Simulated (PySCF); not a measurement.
A side-by-side comparison of computed properties.

First species: C3H10Si2.
SMILES: `[SiH]1(C)C[SiH2]C1`

Second species: C₃H₁₀Si₂.
SMILES with atom numbers: `[CH3:1][SiH2:2]/[CH:3]=[CH:4]\[SiH3:5]` (hydrogens: H6, H7, H8 on C1; H9, H10 on Si2; H11 on C3; H12 on C4; H13, H14, H15 on Si5)

Structure used (PBE0-D3(BJ)/def2-SVP), in Å, numbered top down from 1:
```
atom  x, y, z in Å
C1     2.769   -0.177   -0.086
Si2    0.960   -0.116   -0.589
C3    -0.079    0.207    0.953
C4    -1.420    0.259    1.053
Si5   -2.647    0.048   -0.348
H6     3.417   -0.368   -0.955
H7     2.942   -0.977    0.650
H8     3.080    0.777    0.367
H9     0.744    0.969   -1.598
H10    0.561   -1.411   -1.226
H11    0.498    0.368    1.878
H12   -1.853    0.456    2.045
H13   -3.588   -1.075   -0.049
H14   -1.932   -0.236   -1.628
H15   -3.461    1.292   -0.511
```

Levels: CAM-B3LYP/def2-SVPD for dipole moment, HOMO energy, LUMO energy, HOMO–LUMO gap, static isotropic polarisability and electronic spatial extent ⟨r²⟩ about the centre of nuclear charge; TDDFT CAM-B3LYP/def2-SVPD for lowest singlet excitation; TDA CAM-B3LYP/def2-SVPD for lowest triplet excitation (Tamm–Dancoff); ΔSCF CAM-B3LYP/def2-SVPD for vertical ionisation energy; PBE0-D3(BJ)/def2-SVP for rotational constant A and rotational constant C. Geometries: PBE0-D3(BJ)/def2-SVP. Each structure is a single optimised conformer of the isolated species, non-relativistic unless stated. Electronic properties by PySCF.

The conformers computed, where there is a choice (atom-mapped SMILES and torsion angles):
- `[CH3:1][SiH2:2]/[CH:3]=[CH:4]\[SiH3:5]`: C1–Si2–C3–C4 -176°

Values for the first species:

```
Dipole moment                                                     : 0.72 D
HOMO energy                                                       : -8.77 eV
LUMO energy                                                       : 1.17 eV
HOMO–LUMO gap                                                     : 9.94 eV
Lowest singlet excitation                                         : 6.64 eV
Lowest triplet excitation (Tamm–Dancoff)                          : 6.42 eV
Static isotropic polarisability                                   : 87.3 au
Vertical ionisation energy                                        : 9.46 eV
Electronic spatial extent ⟨r²⟩ about the centre of nuclear charge : 760 bohr²
Rotational constant A                                             : 5.469 GHz
Rotational constant C                                             : 1.895 GHz
```

(1) Estimate the same properties for the second species, and the change in each.

## Answers

(1) 
```csv
property,first,second,second less first
dipole moment,0.72 D,1.13 D,+0.41 D
HOMO energy,-8.77 eV,-9.12 eV,-0.35 eV
LUMO energy,1.17 eV,0.13 eV,-1.04 eV
HOMO–LUMO gap,9.94 eV,9.25 eV,-0.69 eV
lowest singlet excitation,6.64 eV,5.80 eV,-0.84 eV
lowest triplet excitation (Tamm–Dancoff),6.42 eV,3.90 eV,-2.52 eV
static isotropic polarisability,87.3 au,93.5 au,+6.2 au
vertical ionisation energy,9.46 eV,9.82 eV,+0.36 eV
electronic spatial extent ⟨r²⟩ about the centre of nuclear charge,760 bohr²,1080 bohr²,+320 bohr²
rotational constant A,5.469 GHz,8.150 GHz,+2.681 GHz
rotational constant C,1.895 GHz,1.129 GHz,-0.766 GHz
```

On the first: The ΔSCF ionisation energy exceeds −ε(HOMO) by 0.69 eV with CAM-B3LYP.

On the second: The dipole equals about 3.8 × 10⁻³⁰ C·m (1 D = 3.33564 × 10⁻³⁰ C·m). The vertical singlet–triplet gap S1 − T1 is 1.90 eV (TDDFT singlet less Tamm–Dancoff triplet; S1: HOMO−1→LUMO, weight 0.96; T1: HOMO→LUMO, weight 0.88).

Wall-clock times with 15 atoms in the input: PBE0-D3(BJ)/def2-SVP geometry optimisation (2 runs), 31 to 37 s each; TDDFT CAM-B3LYP/def2-SVPD (2 runs), 79 to 90 s each. They ran on one thread of Arm Neoverse V1 (where recorded). This isn't a like-for-like benchmark. Some hosts were shared with other jobs, which can slow a run.
